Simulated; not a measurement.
`C#[C][Zn][F]`, charge 0, multiplicity 1.

Task: Give a relaxed structure at PBE0-D4/def2-TZVP. (Best estimate.)

Result: the program gave:
```xyz
5

C     1.123    0.151    1.126
C     0.274    0.037    0.275
Zn   -1.023   -0.137   -1.026
F    -2.247   -0.302   -2.253
H     1.873    0.252    1.878
```
Point group C∞v.

Wall-clock times of runs on this molecule (5 atoms): PBE0-D4/def2-TZVP relaxation, 18 s; PBE0-D4/def2-TZVP vibrational analysis, 67 s. They ran on 2 threads of Arm Neoverse V1. The hosts were shared, and the program was a development build.
